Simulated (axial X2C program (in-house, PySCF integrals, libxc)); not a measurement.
Potential curves of CnF, with spin–orbit coupling

All values were computed with an in-house all-electron X2C program for linear molecules (integrals from PySCF). Two-component (2c) means X2C with spin–orbit coupling and atomic mean-field two-electron Coulomb and Gaunt terms. Basis: Cn dyall-cv3z [14s16p12d8f4g], F dyall-av3z [7s6p3d2f] (cores contracted in-house); Gaussian nuclei, density fitting, unrestricted open shells. Masses: Cn 285 u (mass number), F 18.998 u.

State: Ω = 1/2 (⟨Sz⟩ = 0.42, ⟨Lz⟩ = 0.08 at PBE0). Energies in eV from the fragments at the same level (Cn + F). Fits are polynomials in 1 − R0/R over 0.85 to 1.23 times the lowest point R0.

```
 R (Å)     PBE0
1.8131  -0.2093
1.8964  -0.6616
1.9590  -0.8384
2.0215  -0.9197
2.0840  -0.9353
2.1569  -0.9000
2.2299  -0.8313
2.3237  -0.7217
2.4383  -0.5842
2.6050  -0.4109
```

The state is one determinant whose occupation by symmetry is held fixed; it was picked as the lowest of a PBE0 search that is not exhaustive. De is counted from the lowest determinant-based energies of the atoms at the same level, without counterpoise correction. Density functionals use the spin component along the axis (collinear). The 2c atoms are single determinants rather than J levels; their spin–orbit lowering is only partly caught, and De is too large by that part. This holds for PBE0. Without a current term, density functionals place determinants with orbital angular momentum somewhat too high.

Problem. What are Re, ωe and De at the PBE0 level?

Solution. At PBE0, 2c: Re = 2.071 Å, ωe ≈ 428 cm⁻¹, De = 0.94 eV to Cn + F; Be follows as 0.221 cm⁻¹.

Run time: the calculation behind this (2 atoms in its input) took 20 s of wall time on one thread of Intel Xeon at 2.3 GHz. The host was shared with other jobs, which can slow a run.
